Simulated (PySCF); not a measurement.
## Field gradients at the hydrogen positions

Compound: C5H5FO.
Structure used (GFN2-xTB), in Å, numbered top down from 1:
```
atom  x, y, z in Å
C1     2.153    0.769    0.519
C2     0.873    0.585    0.216
C3     0.240   -0.733    0.426
O4     0.853   -1.682    0.875
C5    -1.193   -0.910    0.081
C6    -2.082   -0.061   -0.418
F7    -1.846    1.214   -0.731
H8     2.737   -0.045    0.921
H9     2.649    1.714    0.380
H10    0.275    1.385   -0.186
H11   -1.548   -1.912    0.279
H12   -3.111   -0.324   -0.625
```

Level: PBE0/pcSseg-1 (PySCF, non-relativistic); Q(2H) = 0.00286 b; rigid geometry, the same for H and D, with no vibrational averaging.

Question: Rank these positions by the coupling χzz of a deuteron there, largest first.
A. H9 (vinylic hydrogen)
B. H11 (vinylic hydrogen)
C. H12 (vinylic hydrogen)

Answer: A (225 kHz), B (216 kHz), C (210 kHz).

Question: What are Vzz, η and χzz (234.96 MHz × Q × Vzz) at all hydrogens?

Answer: 
| atom | bonded to | bond length (Å) | Vzz (au) | η | χzz (kHz) |
| --- | --- | --- | --- | --- | --- |
| H8 | C1 | 1.079 | 0.3254 | 0.01 | 219 |
| H9 | C1 | 1.076 | 0.3348 | 0.02 | 225 |
| H10 | C2 | 1.077 | 0.3257 | 0.08 | 219 |
| H11 | C5 | 1.082 | 0.3208 | 0.08 | 216 |
| H12 | C6 | 1.083 | 0.3118 | 0.10 | 210 |

Question: A static deuteron (I = 1) shows a doublet split by (3/2)χ, (3/4)χ(1 + η) and (3/4)χ(1 − η) with the field along z, y and x of the gradient. What are these for H10?

Answer: With |χ| = 218.9 kHz and η = 0.076: 328, 177 and 152 kHz, to first order and without motion.

Geometry: GFN2-xTB, one conformer, isolated molecule. GFN2-xTB frequencies show an imaginary mode (48i cm⁻¹), so this geometry is no minimum at that level. GFN2-xTB bond lengths can be off by several hundredths of an ångström, more for odd bonds, and the gradients follow them. The basis is small and wasn't made for field gradients, so the couplings can be 20 % off.

The PBE0/pcSseg-1 NMR shielding run behind this (12 atoms in its input) took 13 s of wall time on one thread of Arm Neoverse V2, with a peak memory of 0.69 GiB. The host was shared with other jobs.
